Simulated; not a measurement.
Gas-phase electronic energies from the program, PBE0-D4/def2-TZVP geometries. CCSD(T)/CBS is the MP2 limit (def2-TZVPP, def2-QZVPP) plus CCSD(T) − MP2 in def2-TZVPP, frozen cores. This one scheme is used for every species. DFT in def2-TZVPP. HSE06 is defined as in plane-wave codes. Elements past krypton have def2 core potentials. For Sn outer-core shells are correlated without core-valence functions, which leaves a few kJ/mol of doubt a bond. Each species was taken in one conformer, which may not be the lowest.

Reaction (cleavage of the Si–Si bond): `[BH2][SnH2][SiH2][SiH3]` + `C#CN` → `C#CN[SiH3]` + `[BH2][SnH2][SiH3]`

| level | ΔE (kJ/mol) | difference from CCSD(T)/CBS |
| --- | --- | --- |
| revPBE-D4 | -23.0 | 16.1 |
| PBE0-D4 | -25.4 | 13.7 |
| BHLYP-D4 | -45.5 | -6.4 |
| r2SCANh | -34.9 | 4.2 |
| HSE06 | -27.6 | 11.5 |
| CCSD/def2-SVP | -39.1 | 0.0 |
| CCSD(T)/def2-SVP | -37.4 | 1.7 |
| MP2/def2-TZVPP | -46.7 | -7.6 |
| SCS-MP2/def2-TZVPP | -50.8 | -11.7 |
| HF/CBS(def2) | -62.0 | -22.9 |
| CCSD(T)/CBS | -39.1 | 0 |

Largest T1 diagnostic among the species: 0.014.

Leaving LDA and LC-ωPBE aside and taking each functional with its dispersion term where it has one, the values, not all of them listed here, spread over 25.4 kJ/mol, from CAM-B3LYP-D4 to PBE-D4. From PBE to PBE0 (25 % exact exchange), in def2-TZVPP and without D4, ΔE moves by −5.0 kJ/mol.

CCSD(T)/CBS has its own doubt, a few kJ/mol and more with outer-core shells, so smaller differences from it don't rank the levels.

Wall times of runs on species here (6 to 13 atoms): revPBE-D4/def2-TZVPP single point (4 runs), 0.5 to 2.8 s each on 2 to 4 threads; CCSD(T)/def2-SVP single point (4 runs), 0.4 to 8 s each on 2 to 4 threads; PBE0-D4/def2-TZVP relaxation (4 runs), 4.1 to 22 s each on 2 to 4 threads; CCSD(T)/def2-QZVPP single point, 2.9 min on 2 threads. They ran on AMD EPYC 7B13 or Arm Neoverse V2 (where recorded). Some hosts were shared, so the times are rough. The program was a development build.
